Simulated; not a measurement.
Program: an electronic-structure code. Geometries: PBE0-D4/def2-TZVP. ΔE: electronic, gas phase. CBS: MP2 limit from def2 TZ/QZ plus the TZ coupled-cluster correction, frozen cores. This one scheme is used for every species. DFT in def2-TZVPP. B3LYP here is the variant with VWN-RPA as its local correlation; programs differ in this. def2 core potentials past Kr. For Sn outer-core shells are correlated without core-valence functions, which leaves a few kJ/mol of doubt a bond. Each species was taken in one conformer, which may not be the lowest. Close contacts that the SMILES don't draw, and that count in the energies: Sn···O 2.65 Å in `CC(=O)[O][SnH3]`.

`CC(=O)[O][SnH3]` + `OBO` → `OB[O][SnH3]` + `CC(=O)O`  (ligand exchange at the Sn–O bond)

```
             level  ΔE (kcal/mol)  difference from CCSD(T)/CBS
         r2SCAN-D4            4.2                          0.0
           PBE0-D4            4.0                         -0.2
          B3LYP-D4            3.6                         -0.6
           ωB97X-V            3.6                         -0.6
           ωB97M-V            3.9                         -0.3
            B2PLYP            3.5                         -0.7
              PBE0            3.7                         -0.5
             B3LYP            3.1                         -1.1
    MP2/def2-TZVPP            3.9                         -0.3
SCS-MP2/def2-TZVPP            3.3                         -0.9
   CCSD/def2-TZVPP            3.2                         -1.0
     HF/def2-QZVPP            2.1                         -2.1
    MP2/def2-QZVPP            4.1                         -0.1
SCS-MP2/def2-QZVPP            3.5                         -0.7
     MP2/CBS(def2)            4.3                          0.1
    CCSD/CBS(def2)            3.6                         -0.6
       CCSD(T)/CBS            4.2                            0
```

Largest T1 diagnostic among the species: 0.016.

In def2-TZVPP, CCSD(T) changes the Hartree–Fock value by +1.7 kcal/mol (the triples alone add +0.5 kcal/mol) and MP2 changes it by +1.8 kcal/mol.

CCSD(T)/CBS has its own doubt, a few kJ/mol and more with outer-core shells, so smaller differences from it don't rank the levels.

Wall-clock times of runs on species here (6 to 11 atoms): PBE0-D4/def2-TZVPP single point (4 runs), 1.1 to 4.9 s each on 2 to 4 threads; r2SCAN-D4/def2-TZVPP single point (4 runs), 1.6 to 4 s each on 2 to 4 threads; wB97X-V/def2-TZVPP single point (4 runs), 2.8 to 8.6 s each on 2 to 4 threads; MP2/def2-QZVPP single point (3 runs), 8.5 to 20 s each on 2 to 4 threads; CCSD(T)/def2-QZVPP single point, 23 s on one NVIDIA H100 GPU, with 2 threads; PBE0-D4/def2-TZVP vibrational analysis (2 runs), 43 s to 2.5 min each on 2 to 4 threads. They ran on various AMD EPYC and Arm Neoverse processors (where recorded). Some hosts and some GPUs were shared with other jobs. The program was a development build.
